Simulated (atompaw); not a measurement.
## Pseudopotential generation for boron: PAW (atompaw), PBE, scalar-relativistic.

* Element: boron (B)
* Generator: atompaw 4.2.0.5
* Type: PAW
* Functional: PBE
* Relativity: scalar-relativistic
* Frozen core: [He]
* Valence charge: 3
* Reference configuration: 2s1.5 2p1.5
* Partial waves: 2s (bound): rc 1.80 bohr; 2s channel at 0.75 Ry: rc 1.80 bohr; 2p (bound): rc 2.40 bohr; 2p channel at 1.15 Ry: rc 2.40 bohr
* Local potential: vpsmatchnc scheme with l = 2 at 0.5 Ry, radius 2.25 bohr
* Core correction: smooth core density matched at 1.35 bohr
* Augmentation charge: besselshape compensation charge, radius 2.00 bohr; PAW radius 2.40 bohr; waves and projectors: custom polynom2 7 10 vanderbiltortho

(1) Does the generator finish with these settings?

Results:

(1) No. atompaw 4.2.0.5 stopped with "atompaw: The overlap operator has at least one negative eigenvalue!": the overlap operator built from these waves and projectors is not positive definite.

The atompaw run behind this lasted 0.97 s of wall time on one thread (processor not recorded).
